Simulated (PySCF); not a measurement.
Species: SiEtMe3, C₅H₁₄Si.
Cartesian coordinates in Å at the PBE0-D3(BJ)/def2-SVP level; atoms count from 1:
```xyz
20
C5H14Si angstrom
Si    -0.1586   -0.2308   -0.4061
C     -0.1153   -0.2288    1.4855
C      0.6185    0.9504    2.1174
H      0.3411   -1.1811    1.8110
H     -1.1594   -0.2659    1.8454
H      0.6055    0.9058    3.2183
H      1.6756    0.9841    1.8080
H      0.1678    1.9130    1.8269
C      1.6016   -0.2637   -1.0793
H      2.1488    0.6554   -0.8163
H      1.6050   -0.3500   -2.1776
H      2.1654   -1.1189   -0.6731
C     -1.0351    1.3188   -1.0260
H     -1.1072    1.3177   -2.1252
H     -0.4969    2.2323   -0.7274
H     -2.0584    1.3840   -0.6232
C     -1.0878   -1.7598   -0.9961
H     -2.1170   -1.7792   -0.6038
H     -0.5837   -2.6812   -0.6632
H     -1.1473   -1.7881   -2.0958
```

Computed, not measured: PySCF 2.14.0, density-fitted response routines, TDDFT CAM-B3LYP/def2-SVPD, vertical, gas phase, core orbitals frozen in the response.

Ground-to-excited transition dipoles (e·a0, same axes as the geometry; the sign carries no meaning), for the states with f of 0.002 or more among the lowest 7:

```
state  E (eV)      μx      μy      μz
   S1   7.569  -0.077  -0.136   0.292
   S2   8.009   0.514  -0.380  -0.012
   S3   8.027   0.353   0.458   0.029
   S4   8.326  -0.010  -0.004  -0.413
   S5   8.582   0.126   0.209   0.048
   S6   8.625   0.092  -0.058  -0.002
   S7   8.915  -0.087  -0.136  -0.334
```

Q: Work out the oscillator strengths.

A: f = (2/3) ΔE |μ|² with ΔE in hartree (27.2114 eV).

| state | \|μ\|² (au) | \|μ\| (D) | f |
| --- | --- | --- | --- |
| S1 | 0.110 | 0.84 | 0.020 |
| S2 | 0.410 | 1.63 | 0.080 |
| S3 | 0.335 | 1.47 | 0.066 |
| S4 | 0.171 | 1.05 | 0.035 |
| S5 | 0.062 | 0.63 | 0.013 |
| S6 | 0.012 | 0.28 | 0.002 |
| S7 | 0.138 | 0.94 | 0.030 |

Q: Which bond between heavy atoms lies closest to the direction of the S2 transition dipole?

A: Si1–C13, at 31° from it; next Si1–C9 at 40°.

Q: What angle do the transition dipoles of S2 and S4 make?

A: |cos θ| = |μa·μb| / (|μa| |μb|) = 0.00, so θ ≈ 90° (taken between 0 and 90°, since the signs are arbitrary).

Q: How is the summed strength of these states shared among x, y and z?

A: (2/3) Σ ΔE μα² gives 0.084 for x, 0.087 for y and 0.076 for z, 0.247 in all.

Q: What peak molar absorption coefficient would the strongest computed level give as a lone Gaussian band 0.3 eV wide at half height?

A: ε(max) = 2.175×10⁸ f / FWHM, with the width in cm⁻¹. S2: 2.175×10⁸ × 0.0804 / 2420 ≈ 7200 L mol⁻¹ cm⁻¹.

Without π bonds the low states may be Rydberg-like; a valence basis with one diffuse set may place them up to an eV too high.

Time and hardware: the TDDFT CAM-B3LYP/def2-SVPD run behind this (20 atoms in its input) took 2.7 min on one thread of Intel Xeon at 2.5 GHz, with a peak memory of 1.1 GiB. The host was shared, so the time is rough.
